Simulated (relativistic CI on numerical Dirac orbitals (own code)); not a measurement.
# Electric-dipole transitions in Bh37+

These numbers are calculated, not measured: Dirac-Coulomb-Breit CI, separate exchange-only KLI orbitals for each configuration, QED by a radiative potential, unscaled Slater integrals (own radial code, finite nucleus).

CI space (outside the closed core [Kr] 4d10 4f14): 5s²5p⁶5d², 5s²5p⁶5d5f, 5s²5p⁵5d³, 5s²5p⁶5d5g, 5s²5p⁶5d6s, 5s²5p⁵5d²5f, 5s5p⁶5d³, 5s²5p⁶5f6s, 5s²5p⁶5d6p, 5s²5p⁵5d²5g, 5s5p⁶5d²5f, 5s²5p⁶5f5g, 5s²5p⁶6s6p, 5s²5p⁶5d6d, 5s²5p⁵5d²6s, 5s5p⁶5d²5g, 5s²5p⁶5g6p, 5s²5p⁶5d6f, 5s²5p⁵5d²6p, 5s²5p⁶5d7s, 5s²5p⁶5f², 5s²5p⁵5f³, 5s²5p⁶5g², 5s²5p⁵5f5g², 5s²5p⁶6s², 5s²5p⁵5f6s², 5p⁶5d⁴, 5p⁵5d⁵, 5p⁵5d⁴5f, 5s²5p⁶5f6p, 5s²5p⁵5f²6p, 5s²5p⁶5g6s, 5s²5p⁵5f5g6s, 5s²5p⁶6p², 5s²5p⁵5f6p². Double excitations out of closed p, d and f shells are left out; levels of such configurations are missing from the list, as are those of other unlisted configurations, and high levels can miss mixing partners. These lack a partner that the ground configuration has and come out too high: 5s²5p⁵5d²5g, 5s5p⁶5d²5f, 5s²5p⁵5d²6s, 5s5p⁶5d²5g, 5s²5p⁵5d²6p.

| λ vac (Å) | Lower | Upper | A (s⁻¹) | log gf | S velocity/length |
| --- | --- | --- | --- | --- | --- |
| 34.601 | 5s²5p⁶5d² ³F2 [1] | 5s²5p⁵5d³ ³D°1 [109] | 7.78e+12 | 0.62 | 0.85 |
| 35.048 | 5s²5p⁶5d² ¹G4 [6] | 5s²5p⁵5d³ ¹F°3 [161] | 5.43e+12 | 0.84 | 0.90 |
| 35.088 | 5s²5p⁶5d² ¹G4 [6] | 5s²5p⁵5d³ ¹G°4 [159] | 7.49e+12 | 1.09 | 0.81 |
| 35.257 | 5s²5p⁶5d² ³F3 [3] | 5s²5p⁵5d³ ³D°2 [145] | 5.03e+12 | 0.67 | 0.89 |
| 35.303 | 5s²5p⁶5d² ³F4 [7] | 5s²5p⁵5d³ ³G°5 [262] | 6.43e+12 | 1.12 | 0.82 |
| 35.311 | 5s²5p⁶5d² ³F4 [7] | 5s²5p⁵5d³ ³D°3 [260] | 4.56e+12 | 0.78 | 0.88 |
| 35.405 | 5s²5p⁶5d² ³F4 [7] | 5s²5p⁵5d³ ³F°4 [255] | 6.21e+12 | 1.02 | 0.82 |
| 35.967 | 5s²5p⁶5d² ³F2 [1] | 5s²5p⁵5d³ ³F°2 [108] | 5.67e+12 | 0.74 | 0.85 |
| 51.128 | 5s²5p⁶5d² ³F2 [1] | 5s²5p⁶5d5f ¹F°3 [77] | 1.75e+12 | 0.68 | 0.90 |
| 51.802 | 5s²5p⁶5d² ³F2 [1] | 5s²5p⁶5d5f ³G°3 [74] | 3.05e+12 | 0.93 | 0.85 |
| 52.344 | 5s²5p⁵5d³ ³H°6 [23] | 5s²5p⁵5d²5f ³I7 [303] | 2.15e+12 | 1.12 | 0.84 |
| 52.778 | 5s²5p⁶5d² ³F3 [3] | 5s²5p⁶5d5f ³G°4 [90] | 2.64e+12 | 1.00 | 0.89 |
| 53.163 | 5s²5p⁶5d² ¹G4 [6] | 5s²5p⁶5d5f ³G°5 [93] | 3.27e+12 | 1.18 | 0.91 |
| 53.627 | 5s²5p⁶5d² ³P2 [4] | 5s²5p⁵5d³ ³D°3 [89] | 1.72e+12 | 0.72 | 0.85 |
| 54.699 | 5s²5p⁶5d² ³F2 [1] | 5s²5p⁶5d5f ³F°2 [61] | 1.87e+12 | 0.62 | 0.86 |
| 58.004 | 5s²5p⁶5d² ³F4 [7] | 5s²5p⁶5d5f ¹H°5 [99] | 2.17e+12 | 1.08 | 0.94 |
| 58.581 | 5s²5p⁶5d² ¹D2 [8] | 5s²5p⁶5d5f ¹F°3 [100] | 2.39e+12 | 0.93 | 0.87 |
| 59.089 | 5s²5p⁶5d² ³F4 [7] | 5s²5p⁶5d5f ³F°4 [96] | 2.38e+12 | 1.05 | 0.81 |
| 60.089 | 5s²5p⁶5d² ³F4 [7] | 5s²5p⁵5d³ ³D°3 [95] | 1.57e+12 | 0.78 | 0.87 |
| 60.691 | 5s²5p⁶5d² ¹G4 [6] | 5s²5p⁶5d5f ³G°4 [73] | 1.16e+12 | 0.76 | 0.76 |

Terms are leading LS components. Brackets give the number of a level in order of energy, since labels repeat. The list gives strong lines, with weight on those to low levels, among the lowest 400 of 6593 levels, so that lines to higher ones, which can be the strongest, are missing. Levels whose partners in the same complex of configurations lie outside the list can be far off, and so can their lines. Rates are taken at the computed energies, electric ones in the length gauge. A velocity-to-length ratio far from 1 marks an uncertain rate.

At this charge energies of transitions that change n are usually good to better than 1 %, and those within a shell (Δn = 0) to a few per cent. Terms inside the open d or f shell come out 10 to 20 % too wide with unscaled integrals.

LS names give the leading component of a level, which can be under half, so a name can repeat, a term be missing and a line seem to break the LS rules.

Timing: the calculation behind this took 9.6 s (wall time) on one thread of Arm Neoverse V2. The host was shared with other jobs, which can slow a run.
